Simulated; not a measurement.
A set of 12 reactions (carbene extrusion), with CCSD(T)/CBS values in kJ/mol:

| reaction | ΔE |
| --- | --- |
| `CC(N)[SeH]` → `[CH2]` (triplet) + `NC[SeH]` | 449.7 |
| `COB(C)[SiH3]` → `COB[SiH3]` + `[CH2]` (triplet) | 481.3 |
| `BN(C=C)[SiH2]C` → `BN([SiH3])C=C` + `[CH2]` (triplet) | 482.1 |
| `BN([SiH2]C)[Si](C)(C)C` → `BN([SiH2]C)[SiH](C)C` + `[CH2]` (triplet) | 482.3 |
| `CCBCF` → `CBCF` + `[CH2]` (triplet) | 429.6 |
| `[AlH2][CH2][SiH2][GeH3]` → `[AlH2][SiH2][GeH3]` + `[CH2]` (triplet) | 483.3 |
| `BC(C)(Cl)Cl` → `Cl[C]Cl` + `BC` | 323.5 |
| `CCCCCCC=O` → `CCCCCC=O` + `[CH2]` (triplet) | 435.0 |
| `C[CH](C)[Ge][Cl]` → `C[CH2][Ge][Cl]` + `[CH2]` (triplet) | 436.7 |
| `C=C=C(C)N` → `C=C=CN` + `[CH2]` (triplet) | 452.2 |
| `Cc1cccc(C(=O)O)c1` → `[CH2]` (triplet) + `O=C(O)c1ccccc1` | 444.9 |
| `COC(F)(F)[SiH3]` → `[CH2]` (triplet) + `OC(F)(F)[SiH3]` | 390.8 |

Gas-phase electronic energies from the program, PBE0-D4/def2-TZVP geometries. CBS: MP2 limit from def2 TZ/QZ plus the TZ coupled-cluster correction, frozen cores. This one scheme is used for every species. DFT in def2-TZVPP. B3LYP here is the variant with VWN-RPA as its local correlation; programs differ in this. Triplets are unrestricted, without spin–orbit coupling. For Ge, Se outer-core shells are correlated without core-valence functions, which leaves a few kJ/mol of doubt a bond. Scalar relativity is left out up to krypton. Each species was taken in one conformer, which may not be the lowest. Close contacts that the SMILES don't draw, and that count in the energies: Cl···B 2.11 Å in `BC(C)(Cl)Cl`.

Task: Give the mean, mean absolute and largest difference (level minus CCSD(T)/CBS, kJ/mol) for: PBE-D4, r2SCAN-D4, PBE0-D4, B3LYP-D4, ωB97M-V, PBE0, B3LYP, MP2/def2-TZVPP, CCSD/def2-TZVPP, HF/def2-QZVPP, MP2/def2-QZVPP, SCS-MP2/def2-QZVPP, HF/CBS(def2), CCSD/CBS(def2). (Best estimate.)

Result: Computed: 
```tsv
level	mean	mean absolute	largest
PBE-D4	5.0	5.0	10.5
r2SCAN-D4	-19.8	20.6	-26.4
PBE0-D4	-1.5	4.6	16.9
B3LYP-D4	-8.7	8.7	-12.6
ωB97M-V	2.8	2.9	10.0
PBE0	-8.9	9.9	-17.6
B3LYP	-22.2	22.2	-32.6
MP2/def2-TZVPP	5.4	5.6	30.6
CCSD/def2-TZVPP	-22.2	22.2	-29.3
HF/def2-QZVPP	-145.3	145.3	-169.3
MP2/def2-QZVPP	11.6	11.6	32.1
SCS-MP2/def2-QZVPP	9.6	9.6	11.6
HF/CBS(def2)	-145.3	145.3	-169.1
CCSD/CBS(def2)	-11.4	11.4	-14.1
```

The largest T1 diagnostic in the set is 0.020, for `Cl[C]Cl` (customary mark 0.02).

CCSD(T)/CBS is a level of theory with its own doubt, and the functionals carry their triple-zeta basis error, so these figures describe this set and don't rank the functionals.

Wall-clock times of runs on species here (3 to 24 atoms): PBE-D4/def2-TZVPP single point (26 runs), 0.5 to 9.5 s each on 2 to 5 threads, plus one NVIDIA H100 GPU for 7 of the runs; B3LYP-D4/def2-TZVPP single point (26 runs), 0.66 to 11 s each on 2 to 5 threads, plus one NVIDIA H100 GPU for 7 of the runs; MP2/def2-QZVPP single point (23 runs), 5.5 to 50 s each on 2 to 5 threads, plus one NVIDIA H100 GPU for 7 of the runs; PBE0-D4/def2-TZVP vibrational analysis (20 runs), 1.9 s to 5.8 min each on 2 to 4 threads, plus one NVIDIA H100 GPU for 2 of the runs. They ran on various AMD EPYC, Arm Neoverse and Intel Xeon processors (where recorded). Some hosts and some GPUs were shared with other jobs. The program was a development build.
